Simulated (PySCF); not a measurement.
## From computed data to an observable: refractive index and permittivity of the vapour

Ga2(mu-Cl)2(Me)4 (C₄H₁₂Cl₂Ga₂), SMILES [CH3][Ga]([CH3])[Cl].[CH3][Ga]([CH3])[Cl] (of the two monomers; the molecule is their bridged dimer), neutral, multiplicity 1.

Coordinates come from a PBE0-D3(BJ)/def2-SVP optimisation. The isomer is the one that the SMILES or the coordinates give; other isomers of the formula were not compared.

CAM-B3LYP/def2-SVP (PySCF) gives a mean static polarisability of 111.8 bohr³ and a dipole moment of 0.02 D. Take an ideal gas at 298.15 K and 0.1 bar, whether or not the substance is that volatile.

Problem. Work out n − 1 in the optical limit and the static ε − 1.

Solution. 
Polarisability volume α' = 111.8 × 0.148185 = 16.57 Å³. Number density N = p/kT = 2.43e-6 Å⁻³.
Dilute limit of Lorentz–Lorenz: n − 1 = 2π N α' = 0.00025.
Orientation term of Debye: μ²/(3kT) = 8.098 Å³ × μ²(D²) = 0.00 Å³.
ε − 1 = 4π N (α' + μ²/3kT) = 0.00051. With no permanent dipole, ε equals n² in this model. Vibrational polarisation and dispersion are left out.
